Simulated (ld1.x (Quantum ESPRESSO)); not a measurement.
Logarithmic derivatives: La, ultrasoft

- Element: La (Z = 57)
- Generator: ld1.x (Quantum ESPRESSO) 7.5
- Type: ultrasoft
- Functional: PBEsol
- Relativity: scalar-relativistic
- Frozen core: [Kr] 4d10
- Valence charge: 11
- Reference configuration: 4f0 5s2 5p6 5d1 6s2 6p0
- Partial waves: 5s (bound): rcut 2.30, rcutus 2.45 bohr; 6s (bound): rcut 2.30, rcutus 2.45 bohr; 5p (bound): rcut 2.35, rcutus 2.40 bohr; 6p (bound, empty): rcut 2.35, rcutus 2.40 bohr; 5d (bound): rcut 2.40, rcutus 2.85 bohr; 5d channel at 1.55 Ry: rcut 2.40, rcutus 2.85 bohr; 4f (bound, empty): rcut 1.60, rcutus 1.70 bohr; 4f channel at 0.1 Ry: rcut 1.60, rcutus 1.70 bohr
- Local potential: all-electron potential smoothed inside 2.05 bohr (lloc = -1)
- Core correction: a·sin(br)/r model core inside 0.90 bohr
- Augmentation charge: built from norm-conserving waves at rcut, not smoothed further

The phase is arctan(r·u′/u) with u = r·R(r), unwrapped; energies in Ry, scanned from -5 to 5 Ry. A pole is an energy at which the radial function vanishes at the test radius. The pseudo phase is shifted by a multiple of π to meet the all-electron one at the reference energy, and phase errors are pseudo minus all-electron; the curves can meet again beyond the range given. Levels narrower than the energy grid can be missing from the lists of poles.

```csv
channel,radius (bohr),reference energy (Ry),"poles, all-electron","poles, pseudo",unbroken range about the reference energy with phases within 0.05 rad,phase error 1 Ry above the reference energy (rad)
s,3.08,-0.27,"-2.78, 2.68","-2.87, -2.57, 3.89",not even at the reference energy,+0.969
p,3.08,-0.10,"-1.43, 3.86","-1.64, -1.31",not even at the reference energy,+0.700
d,3.08,-0.23,0.57,"0.23, 1.03",not even at the reference energy,-3.010
f,3.08,-0.32,"-0.27, 3.11","-0.33, 2.99",not even at the reference energy,-0.042
```

A Bessel basis up to 400 Ry misses an occupied level by 0.36 Ry, so cutoffs and ghosts were not judged. Its overlap operator is not positive definite in a basis up to 400 Ry (lowest eigenvalue s -0.02), so the file is unfit for use: the generalised eigenproblem breaks down once the basis is large enough, and its test numbers describe a broken file. The potential misses its own reference levels by up to 0.9 eV.

Phases in the p channel:

| E (Ry) | all-electron | pseudo |
| --- | --- | --- |
| -5.00 | 1.411 | 4.550 |
| -4.74 | 1.405 | 4.544 |
| -4.48 | 1.399 | 4.537 |
| -4.22 | 1.391 | 4.529 |
| -3.96 | 1.383 | 4.519 |
| -3.70 | 1.373 | 4.508 |
| -3.44 | 1.361 | 4.494 |
| -3.18 | 1.346 | 4.475 |
| -2.92 | 1.326 | 4.448 |
| -2.66 | 1.297 | 4.407 |
| -2.40 | 1.248 | 4.331 |
| -2.14 | 1.140 | 4.124 |
| -1.88 | 0.603 | 2.858 |
| -1.62 | -1.339 | 1.291 |
| -1.36 | -1.613 | -1.548 |
| -1.10 | -1.702 | -1.635 |
| -0.84 | -1.757 | -1.686 |
| -0.58 | -1.804 | -1.723 |
| -0.32 | -1.855 | -1.757 |
| -0.06 | -1.916 | -1.790 |
| 0.20 | -2.002 | -1.828 |
| 0.46 | -2.137 | -1.873 |
| 0.72 | -2.381 | -1.931 |
| 0.98 | -2.864 | -2.012 |
| 1.24 | -3.564 | -2.137 |
| 1.50 | -4.050 | -2.347 |
| 1.76 | -4.295 | -2.730 |
| 2.02 | -4.429 | -3.323 |
| 2.28 | -4.512 | -3.848 |
| 2.54 | -4.568 | -4.151 |
| 2.80 | -4.610 | -4.320 |
| 3.06 | -4.642 | -4.423 |
| 3.32 | -4.668 | -4.491 |
| 3.58 | -4.691 | -4.540 |
| 3.84 | -4.711 | -4.577 |
| 4.10 | -4.729 | -4.606 |
| 4.36 | -4.747 | -4.629 |
| 4.62 | -4.764 | -4.649 |
| 4.88 | -4.782 | -4.666 |

Timing: the calculation behind this needed 1.5 s on one thread (processor not recorded).
